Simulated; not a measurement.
CH6Cl2Si2 can be A, `[SiH3]C([SiH3])(Cl)Cl`, or B, `C[Si]([SiH3])(Cl)Cl`.

Program: an electronic-structure code. Geometries: PBE0-D4/def2-TZVP. ΔE: electronic, gas phase. CCSD(T)/CBS adds triple-zeta CCSD(T) − MP2 to the extrapolated MP2 energy (def2 sets, frozen cores). DFT in def2-TZVPP. B3LYP here is the variant with VWN-RPA as its local correlation; programs differ in this.

Which is lower in electronic energy at CCSD(T)/CBS, and by how much? (Best estimate.)

Computed: B, by 356.1 kJ/mol.

Give E(B) − E(A) in kJ/mol with PBE0-D4, ωB97M-V, B3LYP-D4, B3LYP, CCSD(T)/def2-TZVPP, HF/def2-TZVPP, PBE-D4. (An estimate is asked.)

Computed: PBE0-D4 -367.6, ωB97M-V -356.8, B3LYP-D4 -356.3, B3LYP -361.8, CCSD(T)/def2-TZVPP -352.6, HF/def2-TZVPP -375.4, PBE-D4 -356.4. None reverses the order clearly.

Largest T1 diagnostic: 0.011.

In def2-TZVPP, CCSD(T) changes the Hartree–Fock value by +22.9 kJ/mol (the triples alone add +5.7 kJ/mol) and MP2 changes it by +19.3 kJ/mol. From PBE to PBE0 (25 % exact exchange), in def2-TZVPP and without D4, E(B) − E(A) moves by −10.4 kJ/mol.

Wall times of runs on species here (11 atoms): PBE-D4/def2-TZVPP single point (2 runs), 3.2 to 3.4 s each; CCSD(T)/def2-TZVPP single point (2 runs), 3.5 to 4 min each. They ran on 4 threads of Arm Neoverse V1 (where recorded). Some hosts were shared, so the times are rough. The program was a development build.
